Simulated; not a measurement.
Cartesian coordinates (Å):
```xyz
22

C      3.5629    -0.1422     0.0252
C      2.9076     1.0872     0.1383
C      1.5131     1.1422     0.1501
C      0.7415    -0.0296     0.0481
C     -0.7415     0.0296     0.0602
C     -1.4286     1.0819    -0.5717
C     -2.8230     1.1384    -0.5602
C     -3.5629     0.1422     0.0831
C     -2.8944    -0.9102     0.7150
C     -1.5000    -0.9650     0.7039
C      1.4155    -1.2591    -0.0656
C      2.8099    -1.3154    -0.0764
H      4.6546    -0.1858     0.0164
H      3.4862     2.0100     0.2270
H      1.0123     2.1061     0.2638
H     -0.8620     1.8526    -1.0987
H     -3.3354     1.9613    -1.0649
H     -4.6546     0.1858     0.0920
H     -3.4625    -1.6899     1.2285
H     -0.9881    -1.7788     1.2220
H      0.8377    -2.1799    -0.1704
H      3.3116    -2.2814    -0.1739
```
Charge 0, spin multiplicity 1.

Calculation: the program with frozen-core CCSD(T)/cc-pVDZ // B3LYP-D3(BJ)/def2-SVP. The restricted HF reference is unstable towards unrestricted orbitals.

```json
{
  "HF energy": "-460.28729 Ha",
  "MP2 correlation energy": "-1.56346 Ha"
}
```

### Question
Estimate the CCSD correlation energy, the (T) correction, the total energy and the T1 diagnostic.

### Answer

The CCSD correlation energy is -1.62536 Ha. The (T) correction is -0.07590 Ha and the CCSD(T) total energy is -461.98855 Ha. The T1 diagnostic is 0.010.
